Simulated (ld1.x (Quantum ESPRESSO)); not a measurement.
**Transferability test, ultrasoft potential for uranium**

```json
{
 "Element": "U",
 "Generator": "ld1.x (Quantum ESPRESSO) 7.5",
 "Type": "ultrasoft",
 "Functional": "LDA (PZ)",
 "Relativity": "scalar-relativistic",
 "Frozen core": "[Xe] 4f14 5d10",
 "Valence charge": "14",
 "Reference configuration": "5f3 6s2 6p6 6d1 7s2 7p0",
 "Partial waves": "6s (bound): rcut 1.85, rcutus 2.20 bohr; 7s (bound): rcut 1.85, rcutus 2.20 bohr; 6p (bound): rcut 2.35, rcutus 2.50 bohr; 7p (bound, empty): rcut 2.35, rcutus 2.50 bohr; 6d (bound): rcut 3.25, rcutus 4.05 bohr; 6d channel at 1.05 Ry: rcut 3.25, rcutus 4.05 bohr; 5f (bound): rcut 1.60, rcutus 1.75 bohr; 5f channel at 4.1 Ry: rcut 1.60, rcutus 1.75 bohr",
 "Local potential": "all-electron potential smoothed inside 1.80 bohr (lloc = -1)",
 "Core correction": "Bessel-smoothed model core, default radius (core density twice the valence density)",
 "Augmentation charge": "PSQ, radius 1.35 bohr"
}
```

Energies are relative to the spin-unpolarised reference configuration 5f3 6s2 6p6 6d1 7s2 7p0; without spin polarisation the order of configurations can differ from experiment. Spin-polarised rows fill each open shell by Hund’s rule, majority spin first.

| valence configuration | charge | ΔE all-electron (eV) | error AE − PS (meV) |
| --- | --- | --- | --- |
| 5f3 6s2 6p6 6d1 7s1 7p0 | +1 | 6.931 | -3.7 |
| 5f3 6s2 6p6 6d1 7s0 7p0 | +2 | 19.277 | -9.5 |
| 5f3 6s2 6p6 6d0 7s0 7p0 | +3 | 37.639 | -31 |
| 5f3 6s2 6p6 6d1 7s1 7p1 | 0 | 3.281 | -1.8 |
| 5f4 6s2 6p6 6d1 7s0 7p0 | +1 | 8.262 | -89 |
| 5f3 6s2 6p5 6d1 7s2 7p0 | +1 | 27.760 | -35 |
| 5f3 6s2 6p6 6d2 7s1 7p0 | 0 | 2.006 | -8.5 |
| 5f3 6s2 6p6 6d1 7s2 7p0 (spin-polarised) | 0 | -1.339 | +77 |
| 5f3 6s2 6p6 6d1 7s1 7p0 (spin-polarised) | +1 | 5.058 | +69 |

Levels in the configuration 5f3 6s2 6p6 6d1 7s1 7p0:

| level | all-electron (eV) | pseudo (eV) |
| --- | --- | --- |
| 5f | -9.590 | -9.596 |
| 6s | -54.232 | -54.234 |
| 6p | -29.498 | -29.493 |
| 6d | -8.098 | -8.093 |
| 7s | -9.571 | -9.571 |

Time and hardware: the run behind this needed 3.1 s of wall time on one thread (processor not recorded).
